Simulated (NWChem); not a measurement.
```tsv
	SMILES	formula	geometry optimised at
A	N[Se]S	NH3SeS	PBE0/def2-SVP
B	[Se]([SiH3])N	SiNH5Se	PBE0/def2-SVP
C	[NH2][Mg][SiH3]	MgSiNH5	PBE0/def2-SVP
D	[SiH3][Be][NH2]	BeSiNH5	PBE0/def2-SVP
```

Task: Rank by static isotropic polarisability, lowest first, as NWChem gives it at B3LYP/def2-SVPD. Flexible species stand in one conformer each, which need not be the lowest.

Result: D (59.3 bohr³), A (62.5 bohr³), B (68.6 bohr³), C (74.6 bohr³)
